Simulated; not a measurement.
Consider the formal exchange of groups at a B–N bond: `BN(B)[SiH2]C` + `F[SiH2]O[SiH3]` → `B[SiH2]O[SiH2]F` + `BN[SiH2]C`.

Program: an electronic-structure code. Geometries: PBE0-D4/def2-TZVP. ΔE: electronic, gas phase. CCSD(T)/CBS is the MP2 limit (def2-TZVPP, def2-QZVPP) plus CCSD(T) − MP2 in def2-TZVPP, frozen cores. This one scheme is used for every species. Functionals use def2-TZVPP. B3LYP here is the variant with VWN-RPA as its local correlation; programs differ in this. Each species was taken in one conformer, which may not be the lowest.

`BN(B)[SiH2]C`:

```xyz
14

B     1.616    0.282   -0.638
N     0.208    0.269   -0.843
B    -0.336    0.634   -2.111
Si   -0.970   -0.186    0.405
C    -0.154   -0.622    2.017
H     2.076   -0.026    0.424
H     2.330    0.604   -1.542
H     0.392    0.953   -3.003
H    -1.527    0.614   -2.261
H    -1.898    0.961    0.587
H    -1.750   -1.341   -0.111
H     0.417    0.218    2.420
H    -0.926   -0.888    2.745
H     0.521   -1.473    1.911
```

`F[SiH2]O[SiH3]`:

Cartesian coordinates in Å:
```
F 0.808 -1.408 -1.832
Si 1.315 -0.320 -0.783
O 0.225 -0.158 0.398
Si -1.269 0.328 0.873
H 2.577 -0.814 -0.198
H 1.474 0.953 -1.521
H -1.188 0.742 2.294
H -2.225 -0.796 0.729
H -1.717 1.474 0.041
```

`B[SiH2]O[SiH2]F`:

Z-matrix (Å, degrees):
```
Si
O 1 1.651
B 1 2.004 2 114.9
H 1 1.491 2 107.4 3 121.5
H 1 1.490 2 108.1 3 -122.4
Si 2 1.615 1 144.6 3 11.0
H 3 1.196 1 123.9 2 1.0
H 3 1.197 1 118.6 2 -179.3
F 6 1.596 2 109.6 1 53.8
H 6 1.480 2 110.9 1 -63.8
H 6 1.476 2 108.8 1 171.4
```

`BN[SiH2]C`:

```xyz
12

B    -1.682   -1.421    0.080
N    -0.480   -0.915    0.581
Si    0.091    0.735    0.468
C     1.487    0.901   -0.756
H    -1.941   -2.584    0.213
H    -2.437   -0.676   -0.480
H     0.128   -1.574    1.046
H     0.570    1.157    1.814
H    -1.071    1.563    0.067
H     1.842    1.934   -0.796
H     2.333    0.267   -0.478
H     1.160    0.612   -1.758
```

```json
{"level": "PBE-D4", "ΔE (kJ/mol)": "103.7", "difference from CCSD(T)/CBS": "-13.6"}
{"level": "r2SCAN-D4", "ΔE (kJ/mol)": "111.2", "difference from CCSD(T)/CBS": "-6.1"}
{"level": "PBE0-D4", "ΔE (kJ/mol)": "108.5", "difference from CCSD(T)/CBS": "-8.8"}
{"level": "B3LYP-D4", "ΔE (kJ/mol)": "114.5", "difference from CCSD(T)/CBS": "-2.8"}
{"level": "ωB97X-V", "ΔE (kJ/mol)": "113.0", "difference from CCSD(T)/CBS": "-4.3"}
{"level": "ωB97M-V", "ΔE (kJ/mol)": "118.7", "difference from CCSD(T)/CBS": "1.4"}
{"level": "B2PLYP", "ΔE (kJ/mol)": "117.8", "difference from CCSD(T)/CBS": "0.5"}
{"level": "PBE", "ΔE (kJ/mol)": "101.8", "difference from CCSD(T)/CBS": "-15.5"}
{"level": "r2SCAN", "ΔE (kJ/mol)": "110.8", "difference from CCSD(T)/CBS": "-6.5"}
{"level": "PBE0", "ΔE (kJ/mol)": "107.0", "difference from CCSD(T)/CBS": "-10.3"}
{"level": "B3LYP", "ΔE (kJ/mol)": "111.4", "difference from CCSD(T)/CBS": "-5.9"}
{"level": "HF/def2-TZVPP", "ΔE (kJ/mol)": "120.5", "difference from CCSD(T)/CBS": "3.2"}
{"level": "MP2/def2-TZVPP", "ΔE (kJ/mol)": "127.0", "difference from CCSD(T)/CBS": "9.7"}
{"level": "SCS-MP2/def2-TZVPP", "ΔE (kJ/mol)": "124.9", "difference from CCSD(T)/CBS": "7.6"}
{"level": "CCSD/def2-TZVPP", "ΔE (kJ/mol)": "117.0", "difference from CCSD(T)/CBS": "-0.3"}
{"level": "CCSD(T)/def2-TZVPP", "ΔE (kJ/mol)": "118.0", "difference from CCSD(T)/CBS": "0.7"}
{"level": "HF/def2-QZVPP", "ΔE (kJ/mol)": "121.6", "difference from CCSD(T)/CBS": "4.3"}
{"level": "MP2/def2-QZVPP", "ΔE (kJ/mol)": "127.0", "difference from CCSD(T)/CBS": "9.7"}
{"level": "SCS-MP2/def2-QZVPP", "ΔE (kJ/mol)": "124.7", "difference from CCSD(T)/CBS": "7.4"}
{"level": "HF/CBS(def2)", "ΔE (kJ/mol)": "121.7", "difference from CCSD(T)/CBS": "4.4"}
{"level": "MP2/CBS(def2)", "ΔE (kJ/mol)": "126.3", "difference from CCSD(T)/CBS": "9.0"}
{"level": "CCSD/CBS(def2)", "ΔE (kJ/mol)": "116.3", "difference from CCSD(T)/CBS": "-1.0"}
{"level": "CCSD(T)/CBS", "ΔE (kJ/mol)": "117.3", "difference from CCSD(T)/CBS": "0"}
```

Largest T1 diagnostic among the species: 0.012.

From PBE to PBE0 (25 % exact exchange), in def2-TZVPP and without D4, ΔE moves by +5.2 kJ/mol. The D4 term adds +3.1 kJ/mol with B3LYP and +1.5 kJ/mol with PBE0; it sums over pairs of atoms, weighted by their polarisabilities, and B3LYP, whose exchange is more repulsive, gets the larger term.

CCSD(T)/CBS has its own doubt, a few kJ/mol and more with outer-core shells, so smaller differences from it don't rank the levels.

Wall times of runs on species here (9 to 14 atoms): PBE-D4/def2-TZVPP single point (4 runs), 2.8 to 4.6 s each on 2 to 4 threads; r2SCAN-D4/def2-TZVPP single point (4 runs), 4.6 to 8 s each on 2 to 4 threads; wB97X-V/def2-TZVPP single point (4 runs), 7 to 11 s each on 2 to 4 threads; CCSD(T)/def2-QZVPP single point, 17 s on one NVIDIA H100 GPU, with 2 threads; PBE0-D4/def2-TZVP relaxation (4 runs), 31 to 80 s each on 2 to 4 threads; PBE0-D4/def2-TZVP vibrational analysis (3 runs), 2.1 to 3.8 min each on 2 to 4 threads. They ran on Arm Neoverse V1 or Arm Neoverse V2 (where recorded). Some hosts and some GPUs were shared with other jobs. The program was a development build.
